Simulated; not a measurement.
`BC=C1CC1` + `SBS` → `BSBS` + `C=C1CC1`  (ligand exchange at a B–C bond)

Program: an electronic-structure code. Geometries: PBE0-D4/def2-TZVP. ΔE: electronic, gas phase. CBS: MP2 limit from def2 TZ/QZ plus the TZ coupled-cluster correction, frozen cores. One conformer a species, not always the lowest.

```csv
species,MP2/def2-QZVPP energy (Eh)
`BC=C1CC1`,-181.01557
`SBS`,-822.10114
`BSBS`,-847.48425
`C=C1CC1`,-155.65044
```

Task: Work out ΔE.

Result: ΔE = (-847.48425) + (-155.65044) − (-181.01557) − (-822.10114) = -0.01798 Eh = -47.2 kJ/mol. CCSD(T)/CBS gives -46.5 kJ/mol.

Largest T1 diagnostic among the species: 0.015.

In def2-TZVPP, CCSD(T) changes the Hartree–Fock value by −7.7 kJ/mol (the triples alone add −1.2 kJ/mol) and MP2 changes it by −8.7 kJ/mol.

Wall-clock times of runs on species here: PBE0-D4/def2-TZVP vibrational analysis (3 runs), 46 to 89 s each. They ran on 2 to 4 threads of Arm Neoverse V1 or Intel Xeon Platinum 8124M (where recorded). Some shared hosts; development build.
